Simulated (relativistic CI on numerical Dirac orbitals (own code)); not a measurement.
# One change at a time: At36+

Base calculation: Dirac-Coulomb-Breit CI, orbitals from a KLI potential per configuration, a model potential for QED, unscaled Slater integrals.

Configuration list (outside the closed core [Ar] 3d10): 4s²4p⁶4d¹⁰4f³, 4s²4p⁶4d⁹4f⁴, 4s²4p⁶4d¹⁰4f²5s, 4s²4p⁵4d¹⁰4f⁴, 4s²4p⁶4d¹⁰4f²5p, 4s²4p⁶4d¹⁰4f5s², 4s²4p⁶4d¹⁰4f5s5p, 4s²4p⁶4d¹⁰4f²5d, 4s4p⁶4d¹⁰4f⁴, 4s²4p⁴4d¹⁰4f⁵, 4s²4p⁶4d⁹4f³5s, 4s²4p⁶4d¹⁰4f5p², 4s²4p⁶4d¹⁰4f5s5d, 4s²4p⁶4d⁹4f²5s², 4s²4p⁶4d¹⁰4f²5f, 4s²4p⁶4d¹⁰4f5p5d, 4s²4p⁶4d⁹4f³5p, 4s²4p⁶4d¹⁰4f²5g, 4s²4p⁶4d¹⁰4f²6s, 4s²4p⁶4d¹⁰4f5d², 4p⁶4d¹⁰4f⁵, 4s²4p⁶4d¹⁰4f²6p, 4s²4p⁵4d¹⁰4f²5s², 4s²4p⁵4d¹⁰4f³5s, 4s²4p⁶4d¹⁰4f²6d, 4s²4p⁶4d¹⁰4f²6g, 4s²4p⁶4d¹⁰4f²7s, 4s4p⁶4d¹⁰4f²5s², 4p⁶4d¹⁰4f⁴5s. Levels of other configurations are missing.

Variants: (1) configuration mixing switched off. Shifts of the energy above 4s²4p⁶4d¹⁰4f³ ⁴I°9/2, in cm⁻¹, for the lowest level and the first level of each name with at least 55 % of one term (blank where a level changes its place among those of its configuration and J or its character, or is not in the variant):

```tsv
Level	Base	Δ(1)
4s²4p⁶4d¹⁰4f³ ⁴I°9/2	0	0
4s²4p⁶4d¹⁰4f³ ⁴I°11/2	58652	-282
4s²4p⁶4d¹⁰4f³ ⁴I°13/2	95663	-89
4s²4p⁶4d¹⁰4f³ ⁴F°5/2	106312	+2197
4s²4p⁶4d¹⁰4f³ ⁴G°7/2	128216	+2508
4s²4p⁶4d¹⁰4f³ ²K°13/2	148801	+195
4s²4p⁶4d¹⁰4f³ ²D°5/2	198515	+2116
4s²4p⁶4d¹⁰4f³ ²H°9/2	207623	+3242
4s²4p⁶4d¹⁰4f³ ⁴D°7/2	215677	+4262
4s²4p⁶4d¹⁰4f³ ²I°13/2	219691	+1132
4s²4p⁶4d¹⁰4f³ ²L°17/2	225500	+1589
4s²4p⁶4d¹⁰4f³ ²F°7/2	279139	+5847
4s²4p⁶4d⁹4f⁴ ⁶G3/2	2103287	-3758
```

At this charge energies of transitions that change n are usually good to better than 1 %, and those within a shell (Δn = 0) to a few per cent. Terms inside the open d or f shell come out 10 to 20 % too wide with unscaled integrals.

Ionisation energy from the two ground configurations alone: base 1500.39 eV. The NIST ASD value (theoretical) is 1510 eV.

LS names give the leading component of a level, which can be under half, so a name can repeat, a term be missing and a line seem to break the LS rules.

Of two timed runs behind this, the shorter took 23 s of wall time and the longer 24 s, on one thread (processor not recorded).
